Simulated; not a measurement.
Reactions of CdH₄O₂Si (`[OH][Cd][O][SiH3]`).

Isolated molecules relaxed with PBE0-D4/def2-TZVP; ΔE leaves out vibrations. CCSD(T)/CBS adds triple-zeta CCSD(T) − MP2 to the extrapolated MP2 energy (def2 sets, frozen cores). This one scheme is used for every species, atoms too. DFT in def2-TZVPP. Open shells (•) are unrestricted, without spin–orbit coupling. Spin–orbit coupling would lower the free atoms: a little for O, Si. Elements past krypton have def2 core potentials. Bonds to Br, Cd are less sure, by a few kJ/mol each and by 10 to 20 or more in all where they break to atoms, as the def2 sets lack core-valence functions. Scalar relativity is left out up to krypton. Each species was taken in one conformer, which may not be the lowest.

```
                                                                reaction  CCSD/CBS(def2) (kJ/mol)  MP2/CBS(def2) (kJ/mol)  ωB97X-V (kJ/mol)  CCSD(T)/CBS(def2) (kJ/mol)
                  `[OH][Cd][O][SiH3]` + H₂S → `[OH][Cd][SH]` + `O[SiH3]`                      -68                     -72               -63                         -68
                   `[OH][Cd][O][SiH3]` + HCl → `[SiH3][O][Cd][Cl]` + H₂O                     -121                    -118              -115                        -117
                  `[OH][Cd][O][SiH3]` + H₂O → `[OH][Cd][OH]` + `O[SiH3]`                       25                      24                23                          24
        `[OH][Cd][O][SiH3]` + `O[SiH3]` → `[SiH3][O][Cd][O][SiH3]` + H₂O                      -23                     -23               -20                         -23
        `[OH][Cd][O][SiH3]` + `BNC=C` → `BN([SiH3])C=C` + `[OH][Cd][OH]`                       77                      71                79                          73
                   `[OH][Cd][O][SiH3]` + HBr → `[SiH3][O][Cd][Br]` + H₂O                     -148                    -144              -138                        -143
                     `[OH][Cd][O][SiH3]` → Cd (atom) + 4 H• + 2 O• + Si•                     2338                    2427              2385                        2378
    `[OH][Cd][O][SiH3]` + `[SiH3]SS` → `[SiH3]SS[SiH3]` + `[OH][Cd][OH]`                       49                      40                50                          44
                  `[OH][Cd][O][SiH3]` + NH₃ → `[NH2][Cd][O][SiH3]` + H₂O                       10                       6                14                           9
`[OH][Cd][O][SiH3]` + `C=NC(=C)F` → `C=N/C(F)=C/[SiH3]` + `[OH][Cd][OH]`                      105                     101               103                         101
```

Largest T1 diagnostic: 0.017, for `[OH][Cd][OH]`.

Wall-clock times of runs on species here (2 to 13 atoms): PBE0-D4/def2-TZVPP single point (19 runs), 0.2 to 4.5 s each on 2 to 4 threads, plus one NVIDIA H100 GPU for 2 of the runs; wB97X-V/def2-TZVPP single point (19 runs), 0.45 to 9 s each on 2 to 4 threads, plus one NVIDIA H100 GPU for 2 of the runs; CCSD(T)/def2-TZVPP single point (19 runs), 0.25 s to 5.1 min each on 2 to 4 threads, plus one NVIDIA H100 GPU for 2 of the runs; PBE0-D4/def2-TZVP relaxation (19 runs), 0.6 to 90 s each on 2 to 4 threads, plus one NVIDIA H100 GPU for 2 of the runs; PBE0-D4/def2-TZVP vibrational analysis (17 runs), 0.8 s to 3.1 min each on 2 to 4 threads, plus one NVIDIA H100 GPU for 2 of the runs. They ran on various AMD EPYC, Arm Neoverse and Intel Xeon processors (where recorded). Some hosts and some GPUs were shared, so the times are rough. The program was a development build.
